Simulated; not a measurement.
Program: an electronic-structure code.

input.yaml

```yaml
crystal:
  periodic: [false, false, false]
  atoms:
    - { symbol: Li, position_ang: [-0.088445, -0.054788, -2.402997] }
    - { symbol: S, position_ang: [1.115807, 0.389502, 1.851491] }
    - { symbol: C, position_ang: [0.066671, 0.029455, 0.787892] }
    - { symbol: S, position_ang: [-1.094032, -0.364169, -0.236385] }
total_charge: 1
basis:
  gaussian: { orbitals: def2-SVP }
hamiltonian:
  xc: b3lyp
md:
  timestep: 2.0
  n_steps: 25
  ensemble: nve
  temperature: 300.0
  initial_velocities: maxwell_boltzmann
  seed: 27297
  friction: 0.01
```

Launched with:

```bash
$ dft run input.yaml --threads 1 --pin off --max-ram 2048MiB --backend cpu --events-out ev --progress --plain --runs-dir out
```

Problem. What happens when this is run?

Solution. The input was rejected before any iteration.

```
Error: invalid value for `md.friction`: only applies to ensemble: nvt_langevin or npt_langevin — drop it or switch ensemble
```

Run time: the B3LYP/def2-SVP dynamics run behind this (4 atoms in its input) lasted 0.03 s of wall time on one thread of Intel Xeon Platinum 8259CL (Skylake/Cascade Lake). The host was shared, so the time is rough. The program was a development build.
